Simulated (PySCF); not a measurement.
## Levels of Rn(67+) from EOM-EA-GCCSD

Reference: closed-shell Rn(68+), [Ar]; one electron is added. Calculated with PySCF 2.14, two-component X2C-1e with screened spin-orbit coupling, an uncontracted even-tempered set (17 s from 8.4 bohr⁻², ratio 2.6; 15 p from 11 bohr⁻², ratio 2.6; 5 d from 11 bohr⁻², ratio 2.8; 3 f from 170 bohr⁻², ratio 2.8); frozen [Ne]; the 64 highest virtual spinors dropped; of the others 54 kept and the rest restored at second order. No Breit or QED terms. Binding energies in eV.

```json
{"level": "3d3/2", "Koopmans": "7788.0", "second order": "7789.4", "EOM-CCSD": "7789.1"}
{"level": "3d5/2", "Koopmans": "7635.4", "second order": "7636.4", "EOM-CCSD": "7636.2"}
```

For comparison, the ionisation energy of Rn(67+) is 7800 ± 40 eV (theoretical estimate listed by NIST; NIST Atomic Spectra Database, ionization energies).

Only part of the computed levels is shown.
